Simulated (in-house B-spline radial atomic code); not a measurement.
**Binding energies in No IV (No3+)**

NIST's tabulated ground configuration is [Rn] 5f13; each binding energy is the energy of the ion with one electron taken from that subshell, relaxed, less that of the parent. Method: Dirac-Hartree-Fock, average of configuration, Fermi nucleus of rms radius 5.89892 fm. Calculated with an all-electron radial atomic-structure program (B-spline basis). Energies include first-order Breit, QED and recoil terms.

```csv
subshell,X-ray name,binding energy (eV),-ε (eV),relaxation (eV)
1s,K,149238,150420.6,117.0
2s,L1,29269.3,29497.2,70.5
2p1/2,L2,28294.5,28532.2,77.2
2p3/2,L3,21888.8,22040.2,68.7
3p1/2,M2,7277.3,7354.9,43.3
3p3/2,M3,5750.6,5806.1,38.5
3d3/2,M4,5069.1,5124.3,42.7
3d5/2,M5,4783.5,4833.5,41.2
4p1/2,N2,1933.7,1963.5,21.3
4p3/2,N3,1512.1,1534.6,18.7
4d3/2,N4,1187.3,1208.7,19.2
4d5/2,N5,1113.3,1133.1,18.5
5s,O1,532.3,543.9,9.3
5p1/2,O2,444,455.0,8.9
5p3/2,O3,335.1,343.2,7.3
5d3/2,O4,204.7,211.4,6.4
5d5/2,O5,188.4,194.4,6.0
6s,P1,104.1,106.3,1.7
6p1/2,P2,74.78,76.60,1.48
6p3/2,P3,56.05,56.99,0.85
5f,-,41.73,45.08,3.51
```

Relaxation = -ε minus the binding energy without Breit, QED and recoil terms.

Emission lines follow as differences of binding energies, with λ = 12398.42 eV·Å / E:

| line | holes | energy (eV) | wavelength (Å) |
| --- | --- | --- | --- |
| K-L3 | 1s → 2p3/2 | 127349.2 | 0.097358 |
| K-L2 | 1s → 2p1/2 | 120943.5 | 0.10251 |
| K-M3 | 1s → 3p3/2 | 143487.4 | 0.086408 |
| L3-M5 | 2p3/2 → 3d5/2 | 17105.3 | 0.72483 |
| L2-M4 | 2p1/2 → 3d3/2 | 23225.4 | 0.53383 |
| L1-M3 | 2s → 3p3/2 | 23518.7 | 0.52717 |
| L2-N4 | 2p1/2 → 4d3/2 | 27107.2 | 0.45738 |

What screening constant σ does Moseley's law, E = (3/4)·13.6057 eV·(Z - σ)², need for K-L3?

σ = -9.71.

Moseley's non-relativistic formula needs a falling, then negative, screening constant for heavy elements, because relativity binds the 1s electron more strongly than the formula allows.

What does it cost to remove both a 2s and a 5d5/2 electron?

29483 eV, which is 25.57 eV more than the two single binding energies together.

What does it cost to remove both a 5p3/2 and a 6p1/2 electron?

426.77 eV, which is 16.89 eV more than the two single binding energies together.

What does it cost to remove both a 3d3/2 and a 4p1/2 electron?

7061.4 eV, which is 58.63 eV more than the two single binding energies together.

Timing: 39 timed runs behind this took 1.7 to 2.4 s of wall time each (median 2 s), on one thread (processor not recorded).
